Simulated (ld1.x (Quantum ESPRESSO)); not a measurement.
## Fe (Z = 26) PAW: all-electron and pseudo phase curves

ld1.x (Quantum ESPRESSO) 7.5 input, shortened:

```
&input
   title='Fe', zed=26., rel=1, dft='PZ', iswitch=3,
   config='[Ar] 3d6 4s2 4p0'
 /
 &inputp
   pseudotype=3, lpaw=.true., tm=.true., lloc=-1, rcloc=0.85,
   nlcc=.false.,
   which_augfun='PSQ', rmatch_augfun_nc=.true.
 /
6
3S  1  0   2.00   0.00  1.45  1.60  0.0
4S  2  0   2.00   0.00  1.45  1.60  0.0
3P  2  1   6.00   0.00  1.20  1.35  0.0
4P  3  1   0.00   0.00  1.20  1.35  0.0
3D  3  2   6.00   0.00  0.70  0.95  0.0
3D  3  2   0.00   1.15  0.70  0.95  0.0
 &test
   configts(1)='3s2 3p6 3d6 4s2 4p0'
 /
```

The phase is arctan(r·u′/u) with u = r·R(r), unwrapped; energies in Ry, scanned from -9 to 5 Ry. A pole is an energy at which the radial function vanishes at the test radius. The pseudo phase is shifted by a multiple of π to meet the all-electron one at the reference energy, and phase errors are pseudo minus all-electron; the curves can meet again beyond the range given. Levels narrower than the energy grid can be missing from the lists of poles.

| channel | radius (bohr) | reference energy (Ry) | poles, all-electron | poles, pseudo | unbroken range about the reference energy with phases within 0.05 rad | phase error 1 Ry above the reference energy (rad) |
| --- | --- | --- | --- | --- | --- | --- |
| s | 1.75 | -0.40 | -6.66 | -6.66 | below 1.6 | -0.009 |
| p | 1.75 | -0.11 | -4.07 | -4.07 | the whole range | -0.001 |
| d | 1.75 | -0.57 | 0.15 | 0.15 | the whole range | +0.000 |

The ghost test of this file was not conclusive. Its overlap operator is not positive definite in a basis up to 400 Ry (lowest eigenvalue s -0.10, p -0.35), so the file is unfit for use: the generalised eigenproblem breaks down once the basis is large enough, and its test numbers describe a broken file.

Phases in the d channel:

| E (Ry) | all-electron | pseudo |
| --- | --- | --- |
| -9.00 | 1.381 | 1.381 |
| -8.76 | 1.379 | 1.379 |
| -8.52 | 1.376 | 1.376 |
| -8.28 | 1.373 | 1.373 |
| -8.04 | 1.370 | 1.370 |
| -7.80 | 1.367 | 1.367 |
| -7.56 | 1.364 | 1.364 |
| -7.32 | 1.360 | 1.360 |
| -7.08 | 1.357 | 1.357 |
| -6.84 | 1.353 | 1.353 |
| -6.60 | 1.349 | 1.349 |
| -6.36 | 1.344 | 1.344 |
| -6.12 | 1.340 | 1.340 |
| -5.88 | 1.335 | 1.335 |
| -5.64 | 1.329 | 1.329 |
| -5.40 | 1.324 | 1.324 |
| -5.16 | 1.318 | 1.318 |
| -4.92 | 1.311 | 1.311 |
| -4.68 | 1.304 | 1.304 |
| -4.44 | 1.296 | 1.296 |
| -4.20 | 1.287 | 1.287 |
| -3.96 | 1.277 | 1.277 |
| -3.72 | 1.266 | 1.266 |
| -3.48 | 1.254 | 1.254 |
| -3.24 | 1.239 | 1.239 |
| -3.00 | 1.222 | 1.222 |
| -2.76 | 1.202 | 1.202 |
| -2.52 | 1.176 | 1.176 |
| -2.28 | 1.145 | 1.145 |
| -2.04 | 1.102 | 1.102 |
| -1.80 | 1.043 | 1.043 |
| -1.56 | 0.953 | 0.953 |
| -1.32 | 0.799 | 0.799 |
| -1.08 | 0.494 | 0.493 |
| -0.84 | -0.142 | -0.142 |
| -0.60 | -0.874 | -0.874 |
| -0.36 | -1.262 | -1.262 |
| -0.12 | -1.451 | -1.451 |
| 0.12 | -1.560 | -1.560 |
| 0.36 | -1.632 | -1.632 |
| 0.60 | -1.685 | -1.685 |
| 0.84 | -1.729 | -1.729 |
| 1.08 | -1.766 | -1.766 |
| 1.32 | -1.801 | -1.801 |
| 1.56 | -1.834 | -1.834 |
| 1.80 | -1.868 | -1.868 |
| 2.04 | -1.903 | -1.903 |
| 2.28 | -1.941 | -1.942 |
| 2.52 | -1.984 | -1.984 |
| 2.76 | -2.033 | -2.033 |
| 3.00 | -2.091 | -2.091 |
| 3.24 | -2.161 | -2.162 |
| 3.48 | -2.248 | -2.249 |
| 3.72 | -2.359 | -2.359 |
| 3.96 | -2.501 | -2.501 |
| 4.20 | -2.684 | -2.684 |
| 4.44 | -2.912 | -2.913 |
| 4.68 | -3.175 | -3.175 |
| 4.92 | -3.443 | -3.442 |

Run time: the calculation behind this took 1.2 s on one thread (processor not recorded).
